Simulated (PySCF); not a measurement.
Several structures and their simulated spectra, in scrambled order.

A. SMILES Cc1cnn(C)c1C(C)C
B. `C=CCN/N=C(/C)C1CC1`
C. `CP(c1ccco1)C(F)(F)F`

Spectrum 1. 1H NMR (300 MHz, computed): δ 6.46 (m, 1H), 5.56 (m, 1H), 5.36 (m, 1H), 5.03 (br s, 1H), 4.15 (d, 2H), 1.95 (s, 3H), 1.08 (m, 1H), 0.65 (m, 2H), 0.34 (m, 2H). 13C{1H} NMR (computed): δ 147.1 (CH), 138.7 (C), 122.3 (CH2), 61.2 (CH2), 25.8 (CH3), 11.6 (CH), 5.4 (CH2).

Spectrum 2. 1H NMR (300 MHz, computed): δ 7.19 (s, 1H), 3.92 (s, 3H), 2.93 (sept, 1H), 2.27 (s, 3H), 1.34 (d, 6H). 13C{1H} NMR (computed): δ 146.5 (C), 143.0 (CH), 118.0 (C), 38.5 (CH3), 30.7 (CH), 22.6 (CH3), 13.0 (CH3).

Spectrum 3. 1H NMR (300 MHz, computed): δ 7.72 (m, 1H), 7.26 (m, 1H), 6.84 (m, 1H), 1.91 (m, 3H). 13C{1H} NMR (computed): δ 152.1 (C), 150.8 (CH), 141.2 (C), 125.7 (CH), 119.3 (CH), 6.9 (CH3).

- shielding tensors at PBE0/pcSseg-1 (GIAO)
- coordinates at the GFN2-xTB level
- code: PySCF 2.14.0 with density-fitted response routines
- relativity neglected, fast rotation and ring inversion assumed for equivalent nuclei, isolated molecule, one computed conformer

Chemical shifts δ = σref − σ; 1H, 13C vs TMS, all at this level. Splittings of carbon signals by F and P are missing where no couplings were computed. Where no couplings were computed, multiplicities follow the n + 1 count of equivalent neighbours, and m marks all less simple cases (inequivalent or close neighbours, rings, F or P nearby). Shifts are as computed. Against solution values, carbons near 30 ppm lie about +3 ppm off and those near 130 ppm about +5 ppm. Of 1211 compounds with measured shifts, 218 miss one by over three times the rms of a fit or turn the order of signals round; such compounds aren't used in these exercises. OH and NH positions are gas-phase values without hydrogen bonding to other molecules.

Q: Which spectrum belongs to which compound?

A: 1–B, 2–A, 3–C.

- Spectrum 1 (B): 7 13C signals; δC 147.1 is an alkene CH; δC 122.3 is a terminal =CH2 carbon.
- Spectrum 2 (A): 7 13C signals; δC 143.0 is an aromatic CH next to a ring nitrogen; δC 38.5 is a methyl carbon bonded to N.
- Spectrum 3 (C): 6 13C signals; δC 141.2 is a CF3 carbon; δH 7.72 is the hydrogen on an aromatic CH next to the ring oxygen.

Timing: 3 timed runs behind this (PBE0/pcSseg-1 NMR shielding; inputs of 17 to 24 atoms) took 84 s to 2.4 min of wall time each, on one thread (processor not recorded).
